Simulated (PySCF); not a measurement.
Shifts of the heteroatoms

Atom-mapped SMILES (the numbers label the heavy atoms): `[CH2:1]=[C:2]([CH3:3])[Si:4]([SiH3:5])([SiH3:6])[SiH2:7][Cl:8]`. Each H is labelled by its parent atom. Ha(C1) is cis to C3; Hb(C1) is trans to C3.

Rapidly exchanging positions averaged, non-relativistic Hamiltonian, in vacuum, one conformer. GIAO PBE0/pcSseg-1 shieldings; geometry from GFN2-xTB; PySCF 2.14.0 with density-fitted response routines.

Predict the $^{29}$Si NMR data.

Answers


| atoms | environment | σ (ppm) | δ (ppm) |
| --- | --- | --- | --- |
| Si7 | silicon bonded to Cl, Si, 2 H | 377.0 | -30.0 |
| Si4 | silicon bonded to C, 3 Si | 425.9 | -70.1 |
| Si5/Si6 | silicon bonded to Si, 3 H | 458.5 | -96.9 |

Shieldings were converted by a linear fit to measured shifts: $^{29}$Si (scatter 8.9 ppm rms, 25.8 ppm with the 6 outliers that the fit left out vs TMS, solution or neat liquid). A few per cent of atoms miss by over 2 rms, more outside the fitted compound classes.

On a 600 MHz spectrometer $^{29}$Si resonates near 119.2 MHz, so 1 ppm is 119.2 Hz.

The PBE0/pcSseg-1 NMR shielding run behind this (21 atoms in its input) took 41 s of wall time on one thread of Intel Xeon 6975P-C, with a peak memory of 1.1 GiB. The host was shared with other jobs, which can slow a run.
